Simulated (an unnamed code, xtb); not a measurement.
# Relative energy of two structures of C4H8AlFO

Structure a is a singlet given by its coordinates and structure b is `[F][AlH2-][O+]1C=CCC1`, a singlet. Both are isolated molecules in the gas phase, relaxed with B3LYP/def2-SVP; the shapes shown needn't be the lowest conformers.

a (Å):

| atom | x (Å) | y (Å) | z (Å) |
| --- | --- | --- | --- |
| C | -1.3126 | 1.9322 | -0.5913 |
| C | -0.6588 | -0.0557 | 0.6916 |
| C | 0.5347 | -0.5556 | 1.0121 |
| C | 0.8080 | -1.4522 | 2.1786 |
| Al | 1.3801 | 0.3281 | -0.5492 |
| F | 1.7583 | -0.5855 | -1.9074 |
| O | -0.6233 | 0.6808 | -0.5449 |
| H | -1.1516 | 2.3520 | -1.5926 |
| H | -0.9258 | 2.6260 | 0.1731 |
| H | -2.3897 | 1.7658 | -0.4343 |
| H | -1.6597 | -0.1237 | 1.1373 |
| H | -0.0814 | -1.6374 | 2.8054 |
| H | 1.5967 | -1.0295 | 2.8237 |
| H | 1.1877 | -2.4294 | 1.8343 |
| H | 2.0791 | 1.7473 | -0.4731 |

Close contacts (Å): C1–O7 1.43, C2–C3 1.33, C2–O7 1.44, C3–C4 1.50, C3–Al5 1.98, Al5–F6 1.68, Al5–O7 2.03, C1–H8 1.10, C1–H9 1.10, C1–H10 1.10, C2–H11 1.10, C4–H12 1.10, C4–H13 1.10, C4–H14 1.10, Al5–H15 1.58.

b (Å):

```tsv
atom	x (Å)	y (Å)	z (Å)
C	0.1572	-0.0462	2.0639
C	1.2604	0.6170	1.7319
C	2.1672	-0.2620	0.8996
C	1.2994	-1.5165	0.6687
Al	-1.3938	-2.6173	1.7532
F	-2.2741	-1.5356	2.7232
O	0.1342	-1.3422	1.5398
H	-0.7107	-3.8344	2.5138
H	-1.8920	-2.7633	0.2493
H	-0.7227	0.1951	2.6571
H	1.4922	1.6348	2.0414
H	3.1020	-0.4983	1.4370
H	2.4558	0.2093	-0.0537
H	0.9201	-1.5965	-0.3607
H	1.7815	-2.4603	0.9561
```

Q: Estimate E(b) − E(a) at the level CCSD(T)/def2-SVP + ΔMP2/def2-TZVPP.

A: Not settled: CCSD(T)/def2-SVP + ΔMP2/def2-TZVPP gives E(b) − E(a) = +0.055 eV, but this leans on the basis-set step: CCSD(T) alone gives −0.029 eV.

Level by level:

| level | geometry | E(b) − E(a) (eV) | departure from the last row (eV) | job, with rough time for the two |
| --- | --- | --- | --- | --- |
| GFN2-xTB | GFN2-xTB | −1.003 | −1.058 | optimisation |
| HF/STO-3G | GFN2-xTB | +0.049 | −0.006 | single point, 0.36 s |
| r2SCAN-D4/def2-SVP | GFN2-xTB | +0.003 | −0.052 | single point, 4 s |
| B3LYP/def2-SVP | B3LYP/def2-SVP | +0.027 | −0.028 | optimisation, 80 s |
| HF/def2-SVP | B3LYP/def2-SVP | −0.068 | −0.123 | part of the CCSD(T) run |
| MP2/def2-SVP | B3LYP/def2-SVP | +0.004 | −0.052 | part of the CCSD(T) run |
| CCSD(T)/def2-SVP | B3LYP/def2-SVP | −0.029 | −0.085 | single point |
| CCSD(T)/def2-SVP + ΔMP2/def2-TZVPP | B3LYP/def2-SVP | +0.055 |  | single point, 72 s |

GFN2-xTB, HF/def2-SVP, CCSD(T)/def2-SVP put the two in the other order. r2SCAN-D4/def2-SVP, MP2/def2-SVP find them nearly level. The largest departure from CCSD(T)/def2-SVP + ΔMP2/def2-TZVPP is that of GFN2-xTB, 1.058 eV. A small imaginary or near-zero mode remains, so no thermal terms are given. The last row adds to CCSD(T) the change of the MP2 difference between the two basis sets, here +0.085 eV.

The correlated steps freeze 11 core orbitals. Programs: unnamed code, xtb 6.7.1; the last row on 4 threads of Arm Neoverse V1 on a shared host.

Wall times with 15 atoms in the input: unnamed code (10 runs), 0.18 to 47 s each. They ran on 4 threads of Arm Neoverse V1. The times give a sense of scale. The machines were shared, and the unnamed code was a development build.
